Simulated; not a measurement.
Results at the PBE0-D4/def2-TZVP geometry: HOMO–LUMO gap (B3LYP/def2-TZVPP) 5.62 eV; HOMO energy (B3LYP/def2-TZVPP) -6.76 eV; size of the dipole moment (B3LYP/def2-TZVPP) 2.32 D.

Each molecule was computed in one conformer, which needn't be the lowest.

(1) Which molecule gave them?
A. `C=C[SiH]1CN1`
B. `FB([SiH3])[SeH]`
C. `C=C=C(Cl)O[SiH3]`
D. `FC[S][AlH2]`

## Answers

(1) D. The others give `C=C[SiH]1CN1`: 5.21, -6.33, 1.89; `C=C=C(Cl)O[SiH3]`: 5.59, -6.66, 0.72; `FB([SiH3])[SeH]`: 5.96, -7.61, 0.54.

B3LYP here is the variant with VWN-RPA as its local correlation; programs differ in this.

Wall times of runs on species here: PBE0-D4/def2-TZVP vibrational analysis (2 runs), 44 s to 3 min each. They ran on 2 to 4 threads of AMD EPYC 9R45 (where recorded). Some shared hosts; development build.
